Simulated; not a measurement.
Trial structure: C3H7Al2 (charge +1), drawn as [AlH2][C+]1[CH2][AlH][CH2]1.

```xyz
12

Al     1.8144    -0.2205    -1.5651
C      0.2925    -0.0484    -0.3320
Al    -1.7797     0.1888     1.3648
C     -0.5147    -1.0177     0.5035
C     -0.5524     1.1059     0.1605
H      2.4548    -1.6565    -1.8437
H      2.4062     1.0760    -2.2851
H     -2.2040     0.4269     2.8853
H     -1.0311    -1.7542    -0.1473
H      0.1323    -1.5309     1.2456
H     -1.0904     1.5819    -0.6861
H      0.0721     1.8487     0.6997
```
Charge +1, spin multiplicity 1.

Q: Does this structure survive relaxation with PBE0-D3(BJ)/def2-TZVP, restricted, and what comes out?

A: After 81 energy evaluations the energy has fallen by 75.5 kcal/mol and it rearranges. Against the intended bonding: Newly counted as bonds: C2–Al3 (2.69 → 2.14 Å). The end point (C1): minimum.

Final geometry:
```xyz
12

Al     1.9674    -0.1139    -0.9562
C      0.0290     0.0572    -0.4023
Al    -0.8832    -0.0775     1.5280
C     -0.7313    -1.1702    -0.0789
C     -0.5838     1.2518    -0.0678
H      2.8764    -0.6786     0.1964
H      2.2611     0.2889    -2.4411
H     -1.1343     0.2557     3.0247
H     -1.7467    -1.2038    -0.4946
H     -0.2348    -2.1311    -0.1593
H     -1.6947     1.2941     0.0167
H     -0.1251     2.2275    -0.1655
```

Another start of this set ends 23.1 kcal/mol lower at this level (bonds 1 Al–Al, 4 Al–C, 4 Al–H, 2 C–C, 4 C–H; C1). Bonds are judged by distance (1.2 times the sum of covalent radii, 1.32 for bridging hydrogen, 1.5 where pieces are held stiffly; atoms across a flat four-ring of two O, N, S or halogen bridges, and doubly bridged s-block atoms, are not joined).
